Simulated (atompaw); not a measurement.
## Scattering properties, PAW (atompaw) potential for phosphorus

atompaw 4.2.0.5 input, output lines left out:

```
P 15
GGA-PBE scalarrelativistic loggrid 1500 logderivrange -3 5 201
3 3 0 0 0 0
3 1 3
0 0 0
c
c
v
c
v
1
1.70 1.45 1.70 1.65
y
-0.7
n
y
1.6
n
custom polynom vanderbiltortho besselshape
2 0 troulliermartins
1.70
1.70
1.70
1.70
```

The phase is arctan(r·u′/u) with u = r·R(r), unwrapped; energies in Ry, scanned from -3 to 5 Ry. A pole is an energy at which the radial function vanishes at the test radius. The pseudo phase is shifted by a multiple of π to meet the all-electron one at the reference energy, and phase errors are pseudo minus all-electron; the curves can meet again beyond the range given. Levels narrower than the energy grid can be missing from the lists of poles.

| channel | radius (bohr) | reference energy (Ry) | poles, all-electron | poles, pseudo | unbroken range about the reference energy with phases within 0.05 rad | phase error 1 Ry above the reference energy (rad) |
| --- | --- | --- | --- | --- | --- | --- |
| s | 1.70 | -1.03 | 3.23 | 3.22 | the whole range | +0.000 |
| p | 1.70 | -0.40 | 4.26 | -2.24, 4.29 | above -2.2 | +0.000 |

Note: ghost states, extra bound levels that the all-electron valence spectrum of the same l lacks: s at -4487.3 eV, p at -31.0 eV. A true bound ghost makes a file unfit for plane-wave use.

Phases in the s channel:

```tsv
E (Ry)	all-electron	pseudo
-3.00	0.994	0.994
-2.76	0.937	0.937
-2.52	0.866	0.866
-2.28	0.776	0.776
-2.04	0.659	0.659
-1.80	0.505	0.505
-1.56	0.305	0.305
-1.32	0.059	0.059
-1.08	-0.214	-0.214
-0.84	-0.479	-0.479
-0.60	-0.705	-0.705
-0.36	-0.883	-0.883
-0.12	-1.020	-1.020
0.12	-1.124	-1.124
0.36	-1.206	-1.206
0.60	-1.270	-1.270
0.84	-1.323	-1.323
1.08	-1.366	-1.366
1.32	-1.402	-1.402
1.56	-1.433	-1.433
1.80	-1.460	-1.460
2.04	-1.484	-1.484
2.28	-1.505	-1.505
2.52	-1.524	-1.524
2.76	-1.541	-1.541
3.00	-1.557	-1.557
3.24	-1.572	-1.572
3.48	-1.585	-1.586
3.72	-1.599	-1.599
3.96	-1.611	-1.612
4.20	-1.623	-1.624
4.44	-1.635	-1.636
4.68	-1.647	-1.647
4.92	-1.658	-1.659
```

The atompaw run behind this took 5 s (wall time) on one thread (processor not recorded).
